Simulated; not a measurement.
The zinc ion Zn5+, 25 electrons, occupied as [Ne] 3s1 3p6 3d8 (not the ground configuration).

All-electron calculation, non-relativistic Kohn-Sham, PBE, spin-polarised, spherical densities, point nucleus; open shells are filled with parallel spins first. Program: a radial shooting solver on a logarithmic mesh with Libxc functionals.

Energy parts (eV):
part                       energy
total                  -48082.828
kinetic                 48053.344
electron-nucleus      -112816.845
Hartree                 18526.148
exchange-correlation    -1845.474

Orbitals (lengths in bohr, moments of r in powers of bohr; r(90%) holds 90 % of the orbital's charge):
| orbital | occ. | eigenvalue (eV) | r(90%) | <r^2> | <r> |
|---|---|---|---|---|---|
| 1s up | 1 | -9505.890 | 0.0910 | 0.003499 | 0.05110 |
| 1s down | 1 | -9505.179 | 0.0910 | 0.003499 | 0.05110 |
| 2s up | 1 | -1231.390 | 0.355 | 0.06221 | 0.2298 |
| 2s down | 1 | -1229.160 | 0.355 | 0.06210 | 0.2296 |
| 2p up | 3 | -1097.066 | 0.326 | 0.04883 | 0.1997 |
| 2p down | 3 | -1095.249 | 0.326 | 0.04872 | 0.1995 |
| 3s up | 1 | -219.3196 | 1.00 | 0.5205 | 0.6732 |
| 3s down | 0 | -214.6363 | 1.01 | 0.5255 | 0.6762 |
| 3p up | 3 | -176.0053 | 1.05 | 0.5527 | 0.6877 |
| 3p down | 3 | -171.4530 | 1.06 | 0.5603 | 0.6920 |
| 3d up | 5 | -101.5444 | 1.19 | 0.6484 | 0.7264 |
| 3d down | 3 | -97.2824 | 1.22 | 0.6719 | 0.7378 |

The highest occupied level is 3d down at -97.282 eV. The configuration is held as typed, so some empty levels lie below it. The density falls to 0.001 e/bohr^3 at r = 2.26 bohr. The spin density at the nucleus is 121.9 e/bohr^3 (1s 0.7, 2s -1.1, 3s 122.3), a Fermi contact field of 6.39e+03 T.

Cost: the calculation behind this took 0.15 s (wall time) on one thread (processor not recorded).
